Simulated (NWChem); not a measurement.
Species: Al₂H₆; SMILES of its parts [AlH3].[AlH3]

```xyz
8

Al     1.3158     0.0000    -0.0428
Al    -1.3158     0.0000    -0.0428
H      0.0000     1.1491    -0.0428
H      2.0025     0.0000     1.3795
H      2.0025     0.0000    -1.4652
H      0.0000    -1.1491    -0.0428
H     -2.0025     0.0000     1.3795
H     -2.0025     0.0000    -1.4652
```
Atoms are numbered in this order, from 1.

Computed with NWChem. Geometry: optimised at B3LYP/6-31G* (spherical d). GIAO values for the isolated, static molecule; σ is the absolute isotropic shielding, δ = σ(reference) − σ with the isolated reference molecule computed at the same levels (1H: tetramethylsilane).

Problem. Predict the results for PBE/pcSseg-1. Quantities: σ Al1 (ppm); δ H3 (ppm); δ H4 (ppm).

Solution. σ Al1 (ppm): 407.3
δ H3 (ppm): 2.63
δ H4 (ppm): 4.59
